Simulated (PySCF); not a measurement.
Problem. Write Cartesian coordinates for `C=CCn1c[n+](C)c(F)c1C` as optimised with PBE0-D3(BJ)/def2-SVP. (Charge +1.)

Solution. 
```
atom  x, y, z in Å
C1     2.9402   -0.3263   -0.8457
C2     1.9139   -0.8300   -0.1614
C3     1.0053    0.0004    0.6913
N4    -0.4096   -0.1917    0.3518
C5    -1.2669   -0.9227    1.0610
N6    -2.4522   -0.9200    0.4419
C7    -3.6770   -1.5761    0.8749
C8    -2.3177   -0.1601   -0.6919
F9    -3.3341    0.0142   -1.4809
C10   -1.0368    0.3111   -0.7788
C11   -0.3975    1.1765   -1.7957
H12    3.6098   -0.9728   -1.4182
H13    3.1643    0.7456   -0.8469
H14    1.7202   -1.9093   -0.1666
H15    1.1056   -0.2640    1.7556
H16    1.2334    1.0719    0.5990
H17   -1.0443   -1.4376    1.9932
H18   -3.4508   -2.2122    1.7380
H19   -4.4262   -0.8244    1.1572
H20   -4.0687   -2.1957    0.0582
H21   -0.0898    2.1424   -1.3656
H22   -1.1129    1.3800   -2.6025
H23    0.4895    0.6924   -2.2298
```

Any rigid rotation of these coordinates is as good. Atoms count from 1 in this order. The 5-membered ring N4–C5–N6–C8–C10 has internal angles of 104.3° to 110.0°; it is planar, 0.00 Å rms from its mean plane, widest ring torsion 0°. The 6 C–N bonds span 1.331 Å (N4–C5, aromatic) to 1.468 Å (C3–N4, drawn single), a spread of 0.137 Å. C1 (terminal =CH2 carbon) is planar (angles 121.9°, 121.2° and 116.9°, sum 360.0°, 0.01 Å off the plane of its three neighbours). Of the pairs four or more bonds apart, C11···H16 is among the closest relative to their van der Waals radii: 2.90 Å, 100 % of the sum of Bondi's values.

Bonds between heavy atoms (Å): C1=C2 1.332, C2–C3 1.497, C3–N4 1.468, N4–C5 1.331, C5–N6 1.337, N6–C7 1.455, N6–C8 1.371, C8–F9 1.298, C8–C10 1.368, C10–C11 1.480, N4–C10 1.387.

Computed with PBE0-D3(BJ)/def2-SVP geometry optimisation, gas phase in PySCF 2.14.0.

Point group: C1 (no symmetry element, even within 0.4 Å). No PBE0-D3(BJ)/def2-SVP frequencies stand behind this structure, so it isn't proved a minimum. Torsions: C1–C2–C3–N4 127°, C2–C3–N4–C5 103°.

One conformer stands for the species.

Timing: the PBE0-D3(BJ)/def2-SVP geometry optimisation behind this (23 atoms in its input) took 2.4 min on one thread (processor not recorded).
